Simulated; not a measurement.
The nobelium ion No+, configuration [Rn] 5f14 7s1 (the NIST ground configuration).

Calculated with a radial shooting solver on a logarithmic mesh with Libxc functionals: Dirac Kohn-Sham, BLYP, spin-unpolarised, spherical densities, finite nucleus; Fermi nuclear charge, rms radius 5.9 fm (estimated from 0.836 A^(1/3) + 0.57 fm).

Energy parts (eV):
total: -1000316.42
kinetic: 1306523.41
electron-nucleus: -2658007.37
Hartree: 367076.07
exchange-correlation: -15908.53

Orbitals (lengths in bohr, moments of r in powers of bohr; r(90%) holds 90 % of the orbital's charge):
| orbital | occ. | eigenvalue (eV) | <r^2> | r(90%) | <1/r> |
|---|---|---|---|---|---|
| 1s1/2 | 2 | -149485.6 | 0.0001930 | 0.0218 | 149.4 |
| 2s1/2 | 2 | -29084.73 | 0.002789 | 0.0764 | 38.79 |
| 2p1/2 | 2 | -28199.97 | 0.001866 | 0.0654 | 38.92 |
| 2p3/2 | 4 | -21712.48 | 0.003019 | 0.0810 | 25.71 |
| 3s1/2 | 2 | -7575.484 | 0.01816 | 0.186 | 13.91 |
| 3p1/2 | 2 | -7158.359 | 0.01609 | 0.178 | 13.85 |
| 3p3/2 | 4 | -5623.811 | 0.02209 | 0.207 | 10.34 |
| 3d3/2 | 4 | -4967.771 | 0.01635 | 0.184 | 10.24 |
| 3d5/2 | 6 | -4677.658 | 0.01792 | 0.191 | 9.623 |
| 4s1/2 | 2 | -2041.733 | 0.08252 | 0.387 | 5.964 |
| 4p1/2 | 2 | -1845.305 | 0.08109 | 0.387 | 5.863 |
| 4p3/2 | 4 | -1425.048 | 0.1064 | 0.441 | 4.662 |
| 4d3/2 | 4 | -1115.554 | 0.1031 | 0.442 | 4.491 |
| 4d5/2 | 6 | -1041.849 | 0.1107 | 0.457 | 4.271 |
| 4f5/2 | 6 | -633.9354 | 0.09901 | 0.448 | 4.038 |
| 4f7/2 | 8 | -613.2188 | 0.1025 | 0.455 | 3.956 |
| 5s1/2 | 2 | -476.0843 | 0.3339 | 0.770 | 2.719 |
| 5p1/2 | 2 | -393.6314 | 0.3538 | 0.797 | 2.609 |
| 5p3/2 | 4 | -282.8373 | 0.4655 | 0.915 | 2.144 |
| 5d3/2 | 4 | -162.3280 | 0.5579 | 1.02 | 1.924 |
| 5d5/2 | 6 | -146.0807 | 0.6038 | 1.06 | 1.833 |
| 5f5/2 | 6 | -13.7561 | 1.336 | 1.67 | 1.302 |
| 5f7/2 | 8 | -11.4213 | 1.475 | 1.76 | 1.254 |
| 6s1/2 | 2 | -70.1052 | 1.639 | 1.73 | 1.120 |
| 6p1/2 | 2 | -45.4743 | 2.053 | 1.96 | 0.9913 |
| 6p3/2 | 4 | -28.9878 | 3.089 | 2.42 | 0.7818 |
| 7s1/2 | 1 | -9.8681 | 13.09 | 4.97 | 0.3664 |

The highest occupied level is 7s1/2 at -9.868 eV. Summed over all electrons, <r^2> = 65.33 bohr^2, which gives a Langevin (diamagnetic) susceptibility term of -51.7 x 10^-6 cm^3/mol. The electron density at the nucleus is 1.45e+07 e/bohr^3. The density falls to 0.001 e/bohr^3 at r = 4.30 bohr.

The run behind this took 0.26 s (wall time) on one thread (processor not recorded).
